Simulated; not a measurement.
A set of 12 reactions (group exchange), with CCSD(T)/CBS values in kJ/mol:

| reaction | ΔE |
| --- | --- |
| `[F][Sn]([F])([Cl])[I]` + `CCI` → `[CH3][Sn]([F])([F])[Cl]` + `ICI` | 112.2 |
| `BO[SiH](N)[SiH3]` + `CSCN` → `CS[SiH](N)[SiH3]` + `BOCN` | 53.0 |
| `C[CH](C)[GaH2]` + `CBN` → `C[B](N)[GaH2]` + `CCC` | -4.7 |
| `B[CH2][SnH3]` + `CC(O)(F)CO` → `B[CH2][SnH2][F]` + `CC(O)CO` | -90.4 |
| `BNB` + `C[CH2][ZnH]` → `B[CH](C)[ZnH]` + `BN` | 41.8 |
| `CNBB(O)S` + HCl → `OBS` + `CNBCl` | -105.3 |
| `N[SiH2]C[SeH]` + `[F][GaH2]` → `[F][GaH][SeH]` + `C[SiH2]N` | -152.0 |
| `[SiH3][S][AlH][SH]` + `C=CBr` → `[SiH3]/C=C/Br` + `[SH][AlH][SH]` | 56.4 |
| `[SiH3][SiH2]SCS` + `CC[O][SnH3]` → `[SiH3][SiH2][O][SnH3]` + `CCSCS` | -80.7 |
| `CC(=S)CCl` + `NC1=C[SiH2]1` → `NC1=C(CCl)[SiH2]1` + `CC=S` | -4.5 |
| `COB[SiH2][SiH3]` + `[F][GeH]([F])[Cl]` → `[F][Ge]([F])([SiH3])[Cl]` + `COB[SiH3]` | -18.0 |
| `B[CH2][SnH3]` + `C=C=O` → `BC=C=O` + `[CH3][SnH3]` | -50.5 |

Program: an electronic-structure code. Geometries: PBE0-D4/def2-TZVP. ΔE: electronic, gas phase. CBS: MP2 limit from def2 TZ/QZ plus the TZ coupled-cluster correction, frozen cores. This one scheme is used for every species. Functionals use def2-TZVPP. B3LYP here is the variant with VWN-RPA as its local correlation; programs differ in this. Elements past krypton have def2 core potentials. For Br, Ga, Ge, I, Se, Sn outer-core shells are correlated without core-valence functions, which leaves a few kJ/mol of doubt a bond. Scalar relativity is left out up to krypton. One conformer a species, not always the lowest.

Q: Give the mean, mean absolute and largest difference (level minus CCSD(T)/CBS, kJ/mol) for: PBE-D4, r2SCAN-D4, B3LYP-D4, ωB97X-V, B2PLYP, PBE, r2SCAN, PBE0, HF/def2-TZVPP, CCSD/def2-TZVPP, HF/def2-QZVPP, MP2/def2-QZVPP, SCS-MP2/def2-QZVPP, CCSD/CBS(def2). (Best estimate.)

A: Computed: 
| level | mean | mean absolute | largest |
| --- | --- | --- | --- |
| PBE-D4 | 0.2 | 6.8 | 20.5 |
| r2SCAN-D4 | 0.0 | 5.1 | 11.6 |
| B3LYP-D4 | -0.3 | 3.7 | 6.1 |
| ωB97X-V | 1.1 | 3.5 | 11.2 |
| B2PLYP | -1.9 | 3.6 | -7.1 |
| PBE | -1.3 | 6.1 | 15.2 |
| r2SCAN | -0.4 | 5.2 | 11.3 |
| PBE0 | -0.4 | 5.7 | 13.0 |
| HF/def2-TZVPP | -1.5 | 11.6 | 28.3 |
| CCSD/def2-TZVPP | 0.1 | 3.1 | 11.4 |
| HF/def2-QZVPP | -1.7 | 11.6 | 28.3 |
| MP2/def2-QZVPP | -0.7 | 2.6 | -7.0 |
| SCS-MP2/def2-QZVPP | -1.0 | 3.7 | -7.6 |
| CCSD/CBS(def2) | -0.2 | 1.9 | 5.2 |

The largest T1 diagnostic in the set is 0.017, for `BC=C=O` (customary mark 0.02).

CCSD(T)/CBS is a level of theory with its own doubt, and the functionals carry their triple-zeta basis error, so these figures describe this set and don't rank the functionals.

Wall-clock times of runs on species here (2 to 14 atoms): PBE-D4/def2-TZVPP single point (47 runs), 0.25 to 8.5 s each on 2 to 4 threads, plus one NVIDIA H100 GPU for 2 of the runs; r2SCAN-D4/def2-TZVPP single point (47 runs), 0.6 to 13 s each on 2 to 4 threads, plus one NVIDIA H100 GPU for 2 of the runs; MP2/def2-QZVPP single point (39 runs), 2.4 to 52 s each on 2 to 4 threads, plus one NVIDIA H100 GPU for 4 of the runs; PBE0-D4/def2-TZVP vibrational analysis (35 runs), 1.5 s to 5.3 min each on 2 to 4 threads, plus one NVIDIA H100 GPU for one of the runs. They ran on various AMD EPYC, Arm Neoverse and Intel Xeon processors (where recorded). Some hosts and some GPUs were shared, and the program was a development build.
